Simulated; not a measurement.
Species: U III. Configuration: [Rn] 5f3.5 7s0.5 (fractional occupations, a model configuration).

All-electron calculation, Dirac Kohn-Sham, PBE, spin-unpolarised, spherical densities, finite nucleus; open shells fill j = l - 1/2 first; Fermi nuclear charge, rms radius 5.8571 fm. Program: a radial shooting solver on a logarithmic mesh with Libxc functionals.

Energy parts (hartree):
total: -28064.2722
kinetic: 34315.1111
electron-nucleus: -72335.6768
Hartree: 10434.4655
exchange-correlation: -478.1720

Orbitals (lengths in bohr, moments of r in powers of bohr; <r^-3> diverges for s and p1/2):
orbital  occ.  eigenvalue (hartree)  <r^-3>
1s1/2       2             -4250.310       -
2s1/2       2             -794.1960       -
2p1/2       2             -766.6664       -
2p3/2       4             -626.0373   35330
3s1/2       2             -200.7795       -
3p1/2       2             -188.0737       -
3p3/2       4             -155.6744    8763
3d3/2       4             -135.2409    1559
3d5/2       6             -128.6647    1200
4s1/2       2             -51.45149       -
4p1/2       2             -45.68991       -
4p3/2       4             -37.24453    2310
4d3/2       4             -27.98481   385.4
4d5/2       6             -26.43088   288.7
4f5/2       6             -14.26454   71.15
4f7/2       8             -13.85982   66.59
5s1/2       2             -11.73551       -
5p1/2       2              -9.49562       -
5p3/2       4              -7.50285   542.8
5d3/2       4              -4.21056   74.45
5d5/2       6              -3.91588   54.94
5f5/2     3.5              -0.57422   5.564
5f7/2       0              -0.54452   5.034
6s1/2       2              -2.19341       -
6p1/2       2              -1.55220       -
6p3/2       4              -1.23113   84.03
7s1/2     0.5              -0.54595       -

The highest occupied level is 7s1/2 at -14.856 eV. Summed over all electrons, <r^2> = 62.38 bohr^2, which gives a Langevin (diamagnetic) susceptibility term of -49.4 x 10^-6 cm^3/mol.

The run behind this took 0.19 s (wall time) on one thread (processor not recorded).
